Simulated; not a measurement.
Input:

Input:
```yaml
crystal:
  periodic: [false, false, false]
  atoms:
    - {symbol: N, position_ang: [-1.09895445, 0.24210559, 0.04933160]}
    - {symbol: C, position_ang: [0.18292093, 0.38685930, -0.06554635]}
    - {symbol: O, position_ang: [1.06504916, -0.54321309, -0.00639096]}
    - {symbol: H, position_ang: [-1.55012573, -0.65357977, 0.20314888]}
    - {symbol: H, position_ang: [-1.70318167, 1.05336799, -0.01456906]}
    - {symbol: H, position_ang: [0.59089722, 1.37957484, -0.22917117]}
    - {symbol: H, position_ang: [0.73717246, -1.44955323, 0.13967593]}
basis:
  gaussian:
    orbitals: def2-TZVPD
hamiltonian:
  xc: {name: r2SCAN}
total_charge: 1
output: {forces: true}
```

**Question.** Predict the final energy.

**Answer.** -170.20232 Eh (r2SCAN/def2-TZVPD). The basis has 150 functions.

It need not be the lowest isomer of its formula.
